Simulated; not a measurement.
**Worked example: C3H9Al + C4H10S → C2H7AlS + C5H12**

Species: C3H9Al `C[CH2][AlH][CH3]`, singlet; C4H10S (1-butanethiol) `CCCCS`, singlet; C2H7AlS `C[CH2][AlH][SH]`, singlet; C5H12 (pentane) `CCCCC`, singlet. The partners trade CH3 for SH: Al–CH3 and C–SH bonds give way to Al–SH and C–CH3.

Shapes, held fixed at every level: PBE0-D4/def2-TZVP. Flexible molecules stand in one conformer, not always the lowest. Programs: an electronic-structure code. Electronic energies: no zero-point or thermal term.

At CCSD(T)/CBS estimate; 1 Eh = 2625.50 kJ/mol:

| species | energy (Eh) |
| --- | --- |
| C3H9Al | -361.589856 |
| C4H10S | -556.013317 |
| C2H7AlS | -720.151552 |
| C5H12 | -197.501709 |

Task: Work out ΔE of the reaction at this level.

Result: 
1. Products less reactants: (-720.151552) + (-197.501709) − [(-361.589856) + (-556.013317)] = -0.050088 Eh = -131.5 kJ/mol.

Other levels give -144.5 (HF/def2-SVP) to -128.4 kJ/mol (wB97M-V/def2-TZVPP). No measured value is set beside it here. The CBS estimate extrapolates MP2 from def2-TZVPP and def2-QZVPP and adds CCSD(T) − MP2 in the triple-zeta set, cores frozen.

Cost: 27 of the runs behind this (inputs of 11 to 17 atoms) took 2 s to 18 min of wall time each (median 12 s), on 2 to 4 threads of various AMD EPYC, Arm Neoverse and Intel Xeon processors (where recorded), plus one NVIDIA H100 GPU for 6 of the runs. Some hosts and some GPUs were shared with other jobs. The program was a development build.
